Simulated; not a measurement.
C$_{3}$H$_{6}$BF (`C=C(F)BC`), 11 atoms. Total charge 0; spin multiplicity 1. All runs use 4 threads of an Intel Xeon 6975P-C on a shared host. Correlated methods freeze the cores.

(1) Give the basis size and wall time and peak host memory of each of these runs. RKS PBE0-D4/def2-TZVP frequencies; RKS PBE0-D4/def2-SVP energy; RHF-CCSD(T)/def2-SVP energy; RKS PBE0-D4/def2-TZVP relaxation (6 steps); RKS LC-ωPBE/def2-TZVPP energy; RKS revPBE-D4/def2-TZVPP energy; RKS B97M-V/def2-TZVPP energy; RKS ωB97M-V/def2-QZVPP energy; RKS PBE0-D4/def2-QZVPP energy; RKS ωB97X-V/def2-TZVPP energy; RHF-MP2/def2-QZVPP energy; RHF-CCSD(T)/def2-TZVPP energy. (Best estimate.)

Results:

(1) Computed: Other jobs shared the machine, so times are rough.

```json
{"level": "RKS PBE0-D4/def2-SVP", "job": "energy", "functions": "100", "wall time": "0.45 s", "peak host memory (GiB)": "0.2"}
{"level": "RKS revPBE-D4/def2-TZVPP", "job": "energy", "functions": "239", "wall time": "0.95 s", "peak host memory (GiB)": "0.27"}
{"level": "RKS LC-ωPBE/def2-TZVPP", "job": "energy", "functions": "239", "wall time": "1.2 s", "peak host memory (GiB)": "0.38"}
{"level": "RHF-CCSD(T)/def2-SVP", "job": "energy", "functions": "100", "wall time": "2.4 s", "peak host memory (GiB)": "0.48"}
{"level": "RKS ωB97X-V/def2-TZVPP", "job": "energy", "functions": "239", "wall time": "2.9 s", "peak host memory (GiB)": "0.6"}
{"level": "RKS B97M-V/def2-TZVPP", "job": "energy", "functions": "239", "wall time": "3 s", "peak host memory (GiB)": "0.35"}
{"level": "RKS PBE0-D4/def2-QZVPP", "job": "energy", "functions": "465", "wall time": "3.2 s", "peak host memory (GiB)": "1.3"}
{"level": "RKS ωB97M-V/def2-QZVPP", "job": "energy", "functions": "465", "wall time": "7 s", "peak host memory (GiB)": "1.7"}
{"level": "RKS PBE0-D4/def2-TZVP", "job": "relaxation (6 steps)", "functions": "191", "wall time": "9 s", "peak host memory (GiB)": "0.44"}
{"level": "RHF-MP2/def2-QZVPP", "job": "energy", "functions": "465", "wall time": "11 s", "peak host memory (GiB)": "2.8"}
{"level": "RHF-CCSD(T)/def2-TZVPP", "job": "energy", "functions": "239", "wall time": "29 s", "peak host memory (GiB)": "5.2"}
{"level": "RKS PBE0-D4/def2-TZVP", "job": "frequencies", "functions": "191", "wall time": "59 s", "peak host memory (GiB)": "0.45"}
```

LC-ωPBE has ω = 0.4 bohr⁻¹.
